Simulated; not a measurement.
C2H5NSi can be A, `NC#C[SiH3]`, or B, `C1=N[SiH2]C1`.

Calculated with an electronic-structure code (gas phase, PBE0-D4/def2-TZVP geometries, no zero-point term in ΔE). CBS: MP2 limit from def2 TZ/QZ plus the TZ coupled-cluster correction, frozen cores. DFT in def2-TZVPP. B3LYP here is the variant with VWN-RPA as its local correlation; programs differ in this. Each species was taken in one conformer, which may not be the lowest.

A:

```xyz
9

N     2.0886   -0.2931   -1.2223
C     0.9446   -0.1372   -0.5533
C    -0.1072   -0.0443    0.0432
Si   -1.6726    0.0994    0.9305
H     2.1741    0.2215   -2.0853
H     2.9321   -0.2924   -0.6696
H    -2.5197    1.1357    0.2845
H    -1.4188    0.4955    2.3403
H    -2.4211   -1.1851    0.9321
```

B:

```xyz
9

C    -0.727    0.910    0.223
N    -0.915    0.109    1.207
Si    0.283   -1.000    0.489
C     0.295    0.400   -0.778
H    -1.259    1.866    0.131
H    -0.256   -2.319    0.066
H     1.508   -1.212    1.304
H    -0.112    0.217   -1.775
H     1.183    1.028   -0.868
```

(1) Which is lower in electronic energy at CCSD(T)/CBS, and by how much? (Estimate.)

(2) Give E(B) − E(A) in kJ/mol with B3LYP-D4, BLYP-D4, B3LYP, B2PLYP, MP2/def2-TZVPP, PBE-D4, LDA (SPW92). (An estimate is asked.)

(3) Does the order hold for the free energy at 298.15 K (harmonic terms from PBE0-D4)? (An estimate is asked.)

Largest T1 diagnostic: 0.013.

## Answers

(1) The program gave: B, by 84.8 kJ/mol.

(2) The calculation gave: B3LYP-D4 -70.4, BLYP-D4 -64.1, B3LYP -65.9, B2PLYP -71.9, MP2/def2-TZVPP -82.2, PBE-D4 -83.7, LDA (SPW92) -89.4. None reverses the order clearly.

(3) Computed: Yes: G(B) − G(A) = -66.7 kJ/mol, for one conformer each. Modes under 60 cm⁻¹, often nearly free rotors, make the harmonic entropy too high.

In def2-TZVPP, CCSD(T) changes the Hartree–Fock value by −18.0 kJ/mol (the triples alone add −1.7 kJ/mol) and MP2 changes it by −14.1 kJ/mol. Leaving LDA and LC-ωPBE aside and taking each functional with its dispersion term where it has one, the values, not all of them listed here, spread over 30.4 kJ/mol, from ωB97X-V to BLYP-D4. LDA lies −8.4 kJ/mol from PBE without D4.

Wall times of runs on species here (9 atoms): BLYP-D4/def2-TZVPP single point (2 runs), 2.2 to 2.4 s each; PBE-D4/def2-TZVPP single point (2 runs), 2.8 to 3 s each; PBE0-D4/def2-TZVPP single point (2 runs), 2.8 to 3 s each; wB97X-V/def2-TZVPP single point (2 runs), 8.5 to 9 s each; PBE0-D4/def2-TZVP relaxation (2 runs), 18 to 23 s each; PBE0-D4/def2-TZVP vibrational analysis (2 runs), 2 to 2.1 min each. They ran on 2 threads of Arm Neoverse V1. The hosts were shared with other jobs. The program was a development build.
